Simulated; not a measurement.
Input for the program:
Input:
```yaml
crystal:
  periodic: [false, false, false]
  atoms:
    - {symbol: Cl, position_ang: [2.09855875, -0.24471194, -1.47951460]}
    - {symbol: Si, position_ang: [1.10128021, 0.21646157, 0.30090776]}
    - {symbol: Cl, position_ang: [2.63199468, 1.52442716, 1.12074193]}
    - {symbol: Cl, position_ang: [1.51549283, -1.43791621, 1.51277051]}
    - {symbol: Si, position_ang: [-1.10128021, -0.21646157, -0.30090776]}
    - {symbol: Cl, position_ang: [-1.51549283, 1.43791621, -1.51277051]}
    - {symbol: Cl, position_ang: [-2.63199468, -1.52442716, -1.12074193]}
    - {symbol: Cl, position_ang: [-2.09855875, 0.24471194, 1.47951460]}
basis:
  gaussian:
    orbitals: STO-3G
hamiltonian:
  xc: {name: B97M-V}
total_charge: -1
magnetization: {spin_polarized: true, initial_magnetization: 1}
```

Q: What does this run give for the total energy, number of basis functions, <S^2>?

A: 
```
Item                                Result
-------------------------  ---------------
total energy               -3303.418542 Ha
number of basis functions               72
<S^2>                                0.753
```

A gas-phase anion may not be bound at this level; its values then depend on the basis.

Q: Roughly what does it cost on one core?

A: about 15 core-seconds (a rough figure).
